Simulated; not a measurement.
Nudged elastic band run: AlF2H3Si

Input:

```yaml
crystal:
  periodic: [false, false, false]
  atoms:
    - { symbol: F, position_ang: [1.145535, -0.639334, 2.329784] }
    - { symbol: Al, position_ang: [0.637031, -0.939644, 0.763418] }
    - { symbol: F, position_ang: [0.941472, -2.473148, 0.16432] }
    - { symbol: Si, position_ang: [-0.485329, 0.734552, -0.598607] }
    - { symbol: H, position_ang: [0.317286, 0.998252, -1.84542] }
    - { symbol: H, position_ang: [-0.654242, 2.023911, 0.156877] }
    - { symbol: H, position_ang: [-1.840652, 0.227412, -1.015973] }
magnetization:
  spin_polarized: true
basis:
  gaussian: { orbitals: def2-SVP }
hamiltonian:
  xc: pbe
  dispersion: d4
neb:
  order_check: false
  images: 5
  f_tol: 0.2
  max_iterations: 60
  final_atoms:
    - { symbol: F, position_ang: [0.65476743, -0.85297269, 2.423258] }
    - { symbol: Al, position_ang: [0.64388015, -0.94499353, 0.75157673] }
    - { symbol: F, position_ang: [1.4239637, -2.26306939, 0.0754767] }
    - { symbol: Si, position_ang: [-0.47566614, 0.73259174, -0.60877132] }
    - { symbol: H, position_ang: [0.09803431, 0.76554384, -1.99873469] }
    - { symbol: H, position_ang: [-0.34162923, 2.09425939, 0.0171437] }
    - { symbol: H, position_ang: [-1.94224921, 0.40064164, -0.70555012] }
  initial_path:
    images:
      - { positions_ang: [[1.145535, -0.639334, 2.329784], [0.637031, -0.939644, 0.763418], [0.941472, -2.473148, 0.16432], [-0.485329, 0.734552, -0.598607], [0.317286, 0.998252, -1.84542], [-0.654242, 2.023911, 0.156877], [-1.840652, 0.227412, -1.015973]] }
      - { positions_ang: [[1.01362599, -0.60864095, 2.3269083], [0.5587919, -0.90003822, 0.69457922], [0.87177047, -2.46125266, 0.05834023], [-0.45011288, 0.7896966, -0.67109908], [0.37902024, 1.05369744, -1.87183991], [-0.65527777, 2.05778927, 0.09679314], [-1.65671695, 0.00074951, -0.67928289]] }
      - { positions_ang: [[0.88171697, -0.5779479, 2.32403259], [0.4805528, -0.86043245, 0.62574045], [0.80206894, -2.44935731, -0.04763955], [-0.41489675, 0.84484121, -0.74359117], [0.44075447, 1.10914288, -1.89825983], [-0.65631353, 2.09166755, 0.03670928], [-1.4727819, -0.22591297, -0.34259278]] }
      - { positions_ang: [[0.74980796, -0.54725486, 2.32115689], [0.4023137, -0.82082667, 0.55690167], [0.73236741, -2.43746197, -0.15361932], [-0.37968063, 0.89998581, -0.81608325], [0.50248871, 1.16458832, -1.92467974], [-0.6573493, 2.12554582, -0.02337458], [-1.28884685, -0.45257546, -0.00590267]] }
      - { positions_ang: [[0.71812778, -0.6491608, 2.35519059], [0.48283585, -0.86221562, 0.62179336], [0.9628995, -2.37933111, -0.07725398], [-0.4116758, 0.84418779, -0.74697927], [0.36767058, 1.03157349, -1.94936473], [-0.55210928, 2.11511701, -0.00986849], [-1.50664764, -0.16816976, -0.23911848]] }
      - { positions_ang: [[0.68644761, -0.75106675, 2.3892243], [0.563358, -0.90360458, 0.68668504], [1.1934316, -2.32120025, -0.00088864], [-0.44367097, 0.78838977, -0.6778753], [0.23285244, 0.89855867, -1.97404971], [-0.44686926, 2.1046882, 0.00363761], [-1.72444842, 0.11623594, -0.4723343]] }
      - { positions_ang: [[0.65476743, -0.85297269, 2.423258], [0.64388015, -0.94499353, 0.75157673], [1.4239637, -2.26306939, 0.0754767], [-0.47566614, 0.73259174, -0.60877132], [0.09803431, 0.76554384, -1.99873469], [-0.34162923, 2.09425939, 0.0171437], [-1.94224921, 0.40064164, -0.70555012]] }
```

Launched with:

```bash
$ dft run input.yaml --threads 2 --pin off --max-ram 3072MiB --backend cpu --events-out ev --progress --plain --runs-dir out
```

Output, in part (warnings, iteration lines, the closing report on the highest movable image, with atoms numbered from 0):

```
NEB end point (image 0): max|allowed force component| = 3.522e-3 eV/Å (the criterion of neb.relax_end_points is 4.000e-2)
NEB end point (image 6): max|allowed force component| = 4.262e-3 eV/Å (the criterion of neb.relax_end_points is 4.000e-2)
WARN: NEB: the barrier is in doubt: the path turns back at the climbing image. Check it with more images (neb.images), a lower neb.f_tol or relaxed end points
NEB iter   1: max|band force component| = 2.668e0 eV/Å  barrier→ = 2.5196 eV  barrier← = 2.5196 eV  Δτ_max = 0.2000 Å  (205 SCF iters)
NEB iter   2: max|band force component| = 2.261e0 eV/Å  barrier→ = 1.6346 eV  barrier← = 1.6345 eV  Δτ_max = 0.2000 Å  (169 SCF iters)
NEB iter   3: max|band force component| = 1.262e0 eV/Å  barrier→ = 0.9615 eV  barrier← = 0.9615 eV  Δτ_max = 0.1947 Å  (141 SCF iters)
NEB iter   4: max|band force component| = 1.325e0 eV/Å  barrier→ = 0.5985 eV  barrier← = 0.5985 eV  Δτ_max = 0.0950 Å  (141 SCF iters)
NEB iter   5: max|band force component| = 6.440e-1 eV/Å  barrier→ = 0.4601 eV  barrier← = 0.4600 eV  Δτ_max = 0.1888 Å  (139 SCF iters)
NEB iter   6: max|band force component| = 4.926e-1 eV/Å  barrier→ = 0.3228 eV  barrier← = 0.3227 eV  CI = image 3  Δτ_max = 0.1888 Å  (138 SCF iters)
NEB iter   7: max|band force component| = 3.946e-1 eV/Å  barrier→ = 0.2198 eV  barrier← = 0.2197 eV  CI = image 3  Δτ_max = 0.0945 Å  (138 SCF iters)
NEB iter   8: max|band force component| = 4.715e-1 eV/Å  barrier→ = 0.1696 eV  barrier← = 0.1695 eV  CI = image 3  Δτ_max = 0.1876 Å  (132 SCF iters)
NEB iter   9: max|band force component| = 6.991e-1 eV/Å  barrier→ = 0.0954 eV  barrier← = 0.0953 eV  CI = image 3  Δτ_max = 0.0942 Å  (145 SCF iters)
NEB iter  10: max|band force component| = 5.831e-1 eV/Å  barrier→ = 0.0658 eV  barrier← = 0.0658 eV  CI = image 3  Δτ_max = 0.1856 Å  (128 SCF iters)
NEB iter  11: max|band force component| = 3.805e-1 eV/Å  barrier→ = 0.0191 eV  barrier← = 0.0190 eV  CI = image 3  Δτ_max = 0.0988 Å  (138 SCF iters)
NEB iter  12: max|band force component| = 2.262e-1 eV/Å  barrier→ = 0.0093 eV  barrier← = 0.0093 eV  CI = image 3  Δτ_max = 0.0803 Å  (135 SCF iters)
NEB iter  13: max|band force component| = 1.658e-1 eV/Å  barrier→ = 0.0063 eV  barrier← = 0.0062 eV  CI = image 3  Δτ_max = 0.0000 Å  (267 SCF iters)
Total energy: -19938.99297391 eV, -732.7444766565 hartree
Atom 0 at     0.352564    -1.071301     2.362930 Å, force     0.073306    -0.099713     0.010907 eV/Å
Atom 1 at     0.646643    -0.990847     0.717439 Å, force    -0.120615     0.166261    -0.091681 eV/Å
Atom 2 at     1.722899    -2.063414     0.018667 Å, force     0.022555    -0.058132     0.085564 eV/Å
Atom 3 at    -0.485180     0.727565    -0.585806 Å, force     0.021401     0.001127    -0.052027 eV/Å
Atom 4 at    -0.130218     0.633825    -2.046791 Å, force    -0.009626     0.000012     0.038151 eV/Å
Atom 5 at    -0.064460     2.081010    -0.072692 Å, force    -0.016196    -0.001269    -0.006064 eV/Å
Atom 6 at    -1.981147     0.615163    -0.439348 Å, force     0.029176    -0.008286     0.015150 eV/Å
Dipole moment:    -0.143699     0.200832    -0.174233 e Å
```

The forces met the threshold. The threshold of 0.2 eV/Å is loose, so the images may lie well off the minimum-energy path. The top lies less than 8 meV above the higher end, about what the thresholds resolve: that end is a shoulder or a very shallow well. The order of the stationary point at the top wasn't checked.

Final band:

```
image  path coordinate (Å)  energy (kcal/mol)
    0                 0.00                0.0
    1                 0.57                0.0
    2                 1.14                0.0
    3                 1.72                0.1
    4                 1.96                0.0
    5                 2.20                0.0
    6                 2.45                0.0
```

Time of the run: 120 s on 2 threads of Arm Neoverse V1 (shared host), peak memory 0.17 GiB.
